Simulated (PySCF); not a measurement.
Zero-point energy and free energy from harmonic frequencies

System: hydrogen fluoride (hydrogen fluoride), singlet, at the geometry optimised at the base level. Level: PBE/def2-SVP, frequencies (PySCF). Sums are taken with unrounded values, so a last digit can differ.

Electronic energy -100.254100 Eh; harmonic frequencies (cm⁻¹, unscaled): 3967. At 298.15 K and 1 atm the ideal-gas enthalpy is -100.241758 Eh and the entropy 41.53 cal/(mol K).

Task: Work out the zero-point energy, the thermal part of the enthalpy and the Gibbs energy.

Result: The frequencies add up to 3967 cm⁻¹; half of that over 219474.6 cm⁻¹/Eh is 0.00904 Eh = 5.67 kcal/mol (the program: 5.67). H - E - ZPE = 2.07 kcal/mol comes from translation, rotation, pV and thermally filled vibrations (RT = 0.592 kcal/mol). TS = 298.15 × 41.53/1000 = 12.38 kcal/mol = 0.01973 Eh, so G = H - TS = -100.26149 Eh.
